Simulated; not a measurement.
The fermium ion Fm+, 99 electrons, occupied as [Hg] 5f13 6p5 7s1 (not the ground configuration). Method: scalar-relativistic Kohn-Sham, r2SCAN, spin-polarised, spherical densities, finite nucleus; open shells are filled with parallel spins first (spin-orbit coupling, left out, can overturn this in heavy ions); meta-GGA in the generalised Kohn-Sham scheme; Fermi nuclear charge, rms radius 5.89 fm (estimated from 0.836 A^(1/3) + 0.57 fm); computed with a radial shooting solver on a logarithmic mesh with Libxc functionals.

Normalised radial functions P(r) = r R(r), r in bohr:

```
   r/bohr * 6p down, o 5f up, + 7s down (the largest magnitude, 1, reaches the edge; | marks zero, & curves that meet)
 0.001307                             &+
 0.001533                             &+
 0.001785                             &+
 0.002095                             &+
 0.002458                             &+
 0.002885                             &+
 0.003385                             o&
 0.003973                             o&
 0.004662                             o&
 0.005471                             o&
  0.00642                             o&
 0.007534                             o+*
 0.008842                             o+*
  0.01038                             & *
  0.01218                             &  *
  0.01429                             &  *
  0.01677                            +o   *
  0.01968                            +o   *
  0.02291                            +o    *
  0.02688                           + o    *
  0.03155                           + o   *
  0.03702                           + |o  *
  0.04344                            +|o*
  0.05098                             +&
  0.05983                           * |+o
  0.07021                         *   | +o
  0.08239                       *     | + o
  0.09669                       *     |  +  o
   0.1135                       *     | +     o
   0.1332                          *  |+         o
   0.1563                            +|*           o
   0.1834                          +  |    *        o
   0.2152                          +  |       *     o
   0.2525                          +  |        *  o
    0.294                            +|     *  o
    0.345                             * +o
   0.4048                      *  o   |   +
   0.4751                 &           |    +
   0.5575          o     *            |  +
   0.6542     o               *       +
   0.7678  o                      +   *
    0.901  o                   +      |         *
    1.057    o                +       |                  *
    1.241        o               +    |                       *
    1.456           o                +|                        *
    1.709               o             |   +                  *
    2.005                   o         |        +        *
    2.353                      o      |            *+
    2.761                        o    |       *       +
     3.24                          o  |    *          +
    3.772                           o | *            +
    4.427                            o|*          +
    5.195                            o*        +
    6.097                             &     +
    7.154                             &  +
    8.396                             &+
    9.853                             &+
    11.56                             &
```

6p down: eigenvalue -31.145 eV, 4 radial nodes at r = 0.0532, 0.151, 0.342, 0.762 bohr, <r> = 1.61 bohr, 90 % of the charge inside 2.35 bohr. 5f up: eigenvalue -11.107 eV, 1 radial node at r = 0.370 bohr, <r> = 1.14 bohr, 90 % of the charge inside 1.86 bohr. 7s down (empty): eigenvalue -8.376 eV, 6 radial nodes at r = 0.0131, 0.0551, 0.142, 0.309, 0.647, 1.51 bohr, <r> = 3.57 bohr, 90 % of the charge inside 5.22 bohr.

Cost: the run behind this needed 0.33 s of wall time on one thread (processor not recorded).
